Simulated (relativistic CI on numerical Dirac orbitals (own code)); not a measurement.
# Fl105+: sensitivity of the levels to the model

Base calculation: Dirac-Coulomb-Breit CI, separate exchange-only KLI orbitals for each configuration, model QED (radiative potential, 1s self-energy scaled to tabulated hydrogen-like ionisation energies up to Z = 110 and extrapolated), unscaled Slater integrals.

Configuration list (outside the closed core 1s2): 2s2 2p5, 2s 2p6, 2s2 2p4 3s, 2s2 2p4 3p, 2s2 2p4 3d, 2p6 3s, 2s 2p5 3s, 2p6 3p, 2s2 2p4 4s, 2p6 3d, 2s2 2p4 4p, 2s 2p5 3p, 2s2 2p3 3s2, 2s2 2p4 4d, 2s2 2p4 4f, 2s 2p5 3d. Levels of other configurations are missing.

Variants: (1) valence Slater integrals scaled by 0.9; (2) one mean potential for all configurations. Shifts of the energy above 2s2 2p5 2P°_3/2, in eV, for the lowest level and the first level of each name with at least 55 % of one term (blank where a level changes its place among those of its configuration and J or its character, or is not in the variant):

```tsv
Level	Base	Δ(1)	Δ(2)
2s2 2p5 2P°_3/2	0.0	0.0	0.0
2s2 2p5 2P°_1/2	12220.6	+0.7	-0.6
2s 2p6 2S_1/2	13105.4	+0.5	+0.4
2s2 2p4 3s 4P_5/2	18960.0	+1.9	-8.1
2s2 2p4 3s 2P_3/2	18982.5	-0.2	-8.0
2s2 2p4 3s 2S_1/2	19091.7	-7.5	-8.5
2s2 2p4 3p 2P°_1/2	19337.7	-4.6	-8.0
2s2 2p4 3p 4D°_7/2	22722.8	+1.8	-7.1
2s2 2p4 3d 2D_3/2	23100.7	-7.6	-9.3
2s2 2p4 3d 4F_9/2	23609.1	+2.6	-8.7
2s2 2p4 3d 2P_1/2	23637.5	+0.8	-8.6
2s2 2p4 4s 4P_5/2	29278.5	+1.3	-8.9
2s2 2p4 4s 2P_3/2	29285.8	+0.7	-8.9
2s2 2p4 4s 2S_1/2	29405.5	-7.8	-9.5
2s2 2p4 4p 2P°_1/2	29503.6	-6.9	-9.2
2s2 2p4 4p 4D°_7/2	30810.6	+1.3	-8.5
2s2 2p4 4d 2D_3/2	31029.9	-7.7	-9.8
2s2 2p4 4d 4F_9/2	31179.9	+1.6	-9.1
2s2 2p4 4d 2P_1/2	31190.1	+1.0	-9.1
2s2 2p4 4f 4D°_1/2	31229.1	+1.0	-9.4
2s2 2p4 3s 4P_3/2	31239.4	+4.1	-5.0
2s2 2p4 3s 2D_5/2	31247.4	-0.2	-4.9
```

At this charge energies of transitions that change n are usually good to better than 1 %, and those within a shell (Δn = 0) to a few per cent.

Ionisation energy from the two ground configurations alone: base 40995.7 eV.

LS names give the leading component of a level, which can be under half, so a name can repeat, a term be missing and a line seem to break the LS rules.

Timing: 3 timed runs behind this needed 0.97 to 1.2 s of wall time each, on one thread (processor not recorded).
